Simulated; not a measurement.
S II, configuration [Ne] 3s2 3p3 (the NIST ground configuration). Method: scalar-relativistic Kohn-Sham, PBEsol, spin-polarised, spherical densities, finite nucleus; open shells are filled with parallel spins first; Fermi nuclear charge, rms radius 3.2611 fm; computed with a radial shooting solver on a logarithmic mesh with Libxc functionals.

Radial electron density D(r) = 4 pi r^2 rho(r):

r (bohr),D(r) (e/bohr),spin D(r)
0.007306,1.463,-0.000116
0.009362,2.242,-0.000165
0.0119,3.329,-0.000212
0.01525,4.896,-0.000226
0.01939,6.912,-0.000112
0.02484,9.509,0.000381
0.03158,12.37,0.00175
0.04015,15.21,0.00510
0.05145,17.49,0.0129
0.06541,18.36,0.0287
0.08382,17.44,0.0599
0.1066,15.14,0.112
0.1355,12.80,0.190
0.1736,12.13,0.291
0.2207,13.90,0.376
0.2828,16.72,0.391
0.3595,17.55,0.286
0.457,14.78,0.0980
0.5856,9.364,-0.0106
0.7444,4.827,0.193
0.954,2.983,0.800
1.213,3.164,1.51
1.554,3.271,1.84
1.976,2.426,1.51
2.511,1.220,0.836
3.218,0.3825,0.288
4.091,0.07745,0.0637
5.243,0.008311,0.00741
6.665,0.0004638,0.000437

D(r) has 3 maxima, at r = 0.0654, 0.340, 1.42 bohr, and minima at 0.164, 1.02 bohr, inside which lie 2.19, 10.38 electrons.

Time and hardware: the calculation behind this took 0.1 s on one thread (processor not recorded).
